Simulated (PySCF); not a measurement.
[WO3(CH3)]− at several levels of theory

Computed with PySCF 2.14.0 (density fitting, no spin-orbit coupling) at the geometry relaxed with r2SCAN:

```xyz
8
[WO3(CH3)]− (singlet)
W     0.0000    0.0587   -0.2832
O     1.4622    0.3023   -1.2315
O     0.0000    1.0041    1.2017
O    -1.4622    0.3023   -1.2315
C     0.0000   -2.0176    0.3075
H     0.0000   -2.6722   -0.5819
H     0.8941   -2.2570    0.9094
H    -0.8941   -2.2570    0.9094
```

```
 level                                                          basis    state  HOMO (eV)  gap (eV)  charge on W1 (e)  dipole about the centre of mass (D)  largest force component (eV/Å)
r2SCAN      W def2-SVP with ECP60, O def2-SVP, C def2-SVP, H def2-SVP  singlet      -1.60      5.28              0.90                                 2.54                            0.02
 M06-L                                                       the same  singlet      -1.50      5.28              1.10                                 2.43                            0.12
r2SCAN  W def2-TZVP with ECP60, O def2-TZVP, C def2-TZVP, H def2-TZVP  singlet      -1.77      5.28              1.33                                 2.54                            0.38
r2SCAN         W x2c-SVPall, O x2c-SVPall, C x2c-SVPall, H x2c-SVPall  singlet      -1.77      5.07              0.69                                 2.48                            0.86
```

Charges are Mulliken's, which hang on the basis. The relaxation used the grid (50, 194), these runs (75, 302) or, all-electron (x2c bases, spin-free X2C Hamiltonian), (99, 590).

Problem. A further run in the first row's basis gives HOMO (eV) -4.24, gap (eV) 9.68, charge on W1 (e) 0.86, dipole about the centre of mass (D) 2.65, largest force component (eV/Å) 0.79. Which level was it?
A. PBE
B. PBE0
C. CAM-B3LYP

Solution. C. The others give HOMO -1.19 eV (PBE); -2.86 eV (PBE0).

In the first row's basis the gap widens with exact exchange: 4.8 to 5.3 eV for PBE, M06-L, r2SCAN (none); 7.3 eV for PBE0 (a fixed share); 9.7 eV for CAM-B3LYP (rising or full at long range).

No frequency check is given that shows the relaxed geometry to be a minimum.

Time and hardware: 7 timed runs behind this (inputs of 8 atoms) took 3.5 to 31 s of wall time each (median 6.3 s), on 2 threads of AMD EPYC 9R45 (Zen 5). The hosts were shared, so the times are rough.
